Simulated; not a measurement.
Species: Cm95+. Configuration: 1s1.

Calculated with a radial shooting solver on a logarithmic mesh with Libxc functionals: non-relativistic Kohn-Sham, LDA (Slater exchange, Perdew-Wang correlation), spin-unpolarised, spherical densities, point nucleus; relativity is left out, which matters for an element this heavy; without spin polarisation the odd electron is poorly described.

Energy parts (Ry):
part                       energy
total                  -9197.1815
kinetic                 9196.9192
electron-nucleus      -18412.9070
Hartree                   59.9267
exchange-correlation     -41.1205

Orbitals (lengths in bohr, moments of r in powers of bohr; <r^-3> diverges for s and p1/2):
orbital  occ.  eigenvalue (Ry)       <r^4>  <r^-3>
1s          1        -9150.874   2.666e-07       -
2s          0        -2271.751  0.00003453       -
2p          0        -2267.712  0.00002025   36370

The highest occupied level is 1s at -124504 eV. For comparison, the ionisation energy in NIST's Atomic Spectra Database is 145740 eV (theoretical). In exact Kohn-Sham theory the highest level is minus the ionisation energy, but local and semilocal functionals leave it too shallow, through self-interaction and a potential that decays too fast; potentials with the right tail come closer. The density falls to 0.001 e/bohr^3 at r = 0.10 bohr.

The calculation behind this took 0.02 s (wall time) on one thread (processor not recorded).
